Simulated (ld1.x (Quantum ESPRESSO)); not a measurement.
**radon (Rn), TM: configuration errors across variants**

| Item | Value |
| --- | --- |
| Element | Rn |
| Generator | ld1.x (Quantum ESPRESSO) 7.5 |
| Type | norm-conserving Troullier–Martins (Kleinman–Bylander form) |
| Functional | PW91 |
| Relativity | fully relativistic |
| Frozen core | [Kr] 4d10 4f14 5s2 |
| Valence charge | 24 |
| Reference configuration | 5p6 5d10 6s2 6p6 |
| Partial waves | 5p (bound): rc 1.40 bohr; 5d (bound): rc 1.80 bohr; 6s (bound): rc 1.40 bohr |
| Local potential | the s channel |
| Core correction | none |

Open shells are filled in proportion to 2j + 1 (rel_dist='average').

Occupied shells without a wave of their own: 6p. They enter only through the test configuration that unscreens the potential.

All-electron excitation energies from the reference (eV): (1) 5p6 5d10 6s2 6p5 12.065; (2) 5p6 5d10 6s2 6p4 32.785; (3) 5p6 5d10 6s2 6p3 62.873; (4) 5p6 5d9 6s2 6p6 52.970; (5) 5p5 5d10 6s2 6p6 138.034; (6) 5p6 5d10 6s2 6p5.5 5.002; (7) 5p6 5d10 6s2 6p2 102.899.

For the base: The 6p level has no wave, so the channel is fitted at the deeper level alone: the likely source of the large errors.

The file “base” misses its own reference levels by 3.9 eV. The file “wave 5d (bound): rc 1.80 bohr becomes 5d (bound): rc 1.50 bohr” misses its own reference levels by 3.9 eV. The file “wave 5d (bound): rc 1.80 bohr becomes 5d (bound): rc 1.76 bohr” misses its own reference levels by 3.9 eV. The file “wave 5d (bound): rc 1.80 bohr becomes 5d (bound): rc 1.90 bohr” misses its own reference levels by 3.9 eV. The file “wave 5d (bound): rc 1.80 bohr becomes 5d (bound): rc 2.20 bohr” misses its own reference levels by 3.9 eV. The file “wave 5d (bound): rc 1.80 bohr becomes 5d (bound): rc 2.66 bohr” misses its own reference levels by 3.9 eV.

Errors AE − PS in meV (a dash: test not solved or not reliable):

| change | (1) | (2) | (3) | (4) | (5) | (6) | (7) | bound ghosts |
| --- | --- | --- | --- | --- | --- | --- | --- | --- |
| base | +3017 | +7162 | +12432 | +125 | -165 | +1366 | +18862 | none |
| wave 5d (bound): rc 1.80 bohr becomes 5d (bound): rc 1.50 bohr | +3017 | +7162 | +12432 | +112 | -154 | +1366 | +18862 | none |
| wave 5d (bound): rc 1.80 bohr becomes 5d (bound): rc 1.76 bohr | +3017 | +7162 | +12432 | +121 | -161 | +1366 | +18862 | none |
| wave 5d (bound): rc 1.80 bohr becomes 5d (bound): rc 1.90 bohr | +3017 | +7162 | +12432 | +138 | -174 | +1366 | +18862 | none |
| wave 5d (bound): rc 1.80 bohr becomes 5d (bound): rc 2.20 bohr | +3017 | +7162 | +12432 | +219 | -218 | +1366 | +18861 | none |
| wave 5d (bound): rc 1.80 bohr becomes 5d (bound): rc 2.66 bohr | +3017 | +7162 | +12431 | +418 | -287 | +1366 | +18858 | none |

(1) Give the same row for: wave 5d (bound): rc 1.80 bohr becomes 5d (bound): rc 1.22 bohr.

## Answers

(1) +3017, +7162, +12432, +117, -163, +1366, +18862; bound ghosts: none.

Cost: 7 timed runs behind this took 7 to 12 s of wall time each (median 7.2 s), on one thread (processor not recorded).
